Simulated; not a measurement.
The gradient vanishes at this geometry of [SiH2(Me)2]+.

```xyz
11

Si     0.2761     0.2748    -0.0157
C      0.8946    -1.4299     0.1858
C     -1.4354     0.8917    -0.1550
H      1.2816     1.3661     0.5456
H      1.3368     1.2398    -0.6945
H      1.9846    -1.4502     0.2371
H      0.5623    -2.0458    -0.6563
H      0.4828    -1.8668     1.1014
H     -1.9245     0.4330    -1.0205
H     -1.4552     1.9773    -0.2652
H     -2.0037     0.6099     0.7375
```
Charge +1, spin multiplicity 2.

### Question
Minimum or saddle, according to PBE0/def2-TZVP, unrestricted?

### Answer
Minimum. Harmonic wavenumbers (cm⁻¹): 77, 102, 178, 249, 552, 620, 655, 678, 757, 769, 801, 876 (the lowest ones). Another start of this set ends 6.00 kcal/mol lower at this level (C2H6Si + H2, closest contact Si···H 1.94 Å; Cs). At this point <S²> = 0.75.
